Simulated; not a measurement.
The calcium ion Ca2+, configuration [Ar]. All-electron calculation, scalar-relativistic Kohn-Sham, r2SCAN, spin-polarised, spherical densities, finite nucleus; meta-GGA in the generalised Kohn-Sham scheme; Fermi nuclear charge, rms radius 3.4776 fm. Program: a radial shooting solver on a logarithmic mesh with Libxc functionals.

Local quantities along the radius. ELF = 1/(1 + alpha^2) is the electron localisation function; alpha = (tau - tau_W)/tau_unif compares the Pauli kinetic energy density with that of the uniform gas (summed over spins). tau is taken from the large components.

```
   r/bohr * ELF (the largest magnitude, 1, reaches the edge; | marks zero)
 0.005097 |                                                      *
 0.005701 |                                                      *
 0.006428 |                                                      *
 0.007247 |                                                      *
 0.008171 |                                                      *
  0.00914 |                                                      *
  0.01031 |                                                      *
  0.01162 |                                                      *
   0.0131 |                                                      *
  0.01465 |                                                      *
  0.01652 |                                                      *
  0.01863 |                                                      *
    0.021 |                                                      *
  0.02349 |                                                      *
  0.02649 |                                                      *
  0.02986 |                                                      *
  0.03367 |                                                      *
  0.03796 |                                                      *
  0.04246 |                                                     *
  0.04788 |                                                     *
  0.05398 |                                                    *
  0.06086 |                                                  *
  0.06808 |                                              *
  0.07676 |                                        *
  0.08654 |                              *
  0.09758 |                     *
   0.1091 |                *
   0.1231 |             *
   0.1387 |              *
   0.1564 |                   *
    0.175 |                          *
   0.1973 |                                  *
   0.2224 |                                        *
   0.2508 |                                            *
   0.2805 |                                              *
   0.3163 |                                              *
   0.3566 |                                             *
   0.4021 |                                        *
   0.4533 |                             *
   0.5071 |              *
   0.5717 |      *
   0.6446 |     *
   0.7268 |            *
   0.8129 |                           *
   0.9166 |                                         *
    1.033 |                                              *
    1.165 |                                                *
    1.303 |                                                *
    1.469 |                                              *
    1.657 |                                            *
    1.868 |                                      *
    2.089 |                               *
    2.356 |                   *
    2.656 |         *
    2.995 |  *
     3.35 |*
    3.777 *
    4.258 *
```

On this mesh the ELF has minima near r = 0.12, 0.64 bohr, which separate the shells, and maxima near 0.32 (0.85), 1.2 (0.89).

The calculation behind this took 0.1 s (wall time) on one thread of Intel Xeon Platinum 8375C. The host was shared with other jobs.
